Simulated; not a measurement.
Reaction (substitution at a C–C bond): `O=CC[SiH3]` + `OB[SiH3]` → `[SiH3]BOC[SiH3]` + `C=O`

Computed with an electronic-structure code on PBE0-D4/def2-TZVP structures; ΔE is electronic, products minus reactants. CCSD(T)/CBS adds triple-zeta CCSD(T) − MP2 to the extrapolated MP2 energy (def2 sets, frozen cores). This one scheme is used for every species. DFT in def2-TZVPP. B3LYP here is the variant with VWN-RPA as its local correlation; programs differ in this. One conformer a species, not always the lowest.

Question: Is it downhill or uphill in electronic energy at CCSD(T)/CBS, and by how much? (Estimate.)

Answer: The calculation gave: Uphill: ΔE = +99.5 kJ/mol.

Question: What do these levels give: r2SCAN-D4, PBE0-D4, B3LYP-D4, PBE, r2SCAN, MP2/def2-TZVPP, SCS-MP2/def2-TZVPP, CCSD(T)/def2-TZVPP, HF/def2-QZVPP, MP2/def2-QZVPP, MP2/CBS(def2), CCSD/CBS(def2)? (Estimate.)

Answer: the program gave: r2SCAN-D4 102.0, PBE0-D4 100.6, B3LYP-D4 93.8, PBE 98.6, r2SCAN 103.0, MP2/def2-TZVPP 105.2, SCS-MP2/def2-TZVPP 99.6, CCSD(T)/def2-TZVPP 98.1, HF/def2-QZVPP 101.9, MP2/def2-QZVPP 105.8, MP2/CBS(def2) 106.7, CCSD/CBS(def2) 100.7 kJ/mol.

Largest T1 diagnostic among the species: 0.015.

The D4 term adds −3.5 kJ/mol with B3LYP and −2.3 kJ/mol with PBE0; it sums over pairs of atoms, weighted by their polarisabilities, and B3LYP, whose exchange is more repulsive, gets the larger term. From PBE to PBE0 (25 % exact exchange), in def2-TZVPP and without D4, ΔE moves by +4.3 kJ/mol.

Wall times of runs on species here (4 to 14 atoms): PBE0-D4/def2-TZVPP single point (4 runs), 0.35 to 4.7 s each; r2SCAN-D4/def2-TZVPP single point (4 runs), 0.75 to 7.5 s each; MP2/def2-QZVPP single point (3 runs), 11 to 46 s each; CCSD(T)/def2-TZVPP single point (4 runs), 1 s to 18 min each. They ran on 2 to 4 threads of Arm Neoverse V1 (where recorded). Some hosts were shared with other jobs. The program was a development build.
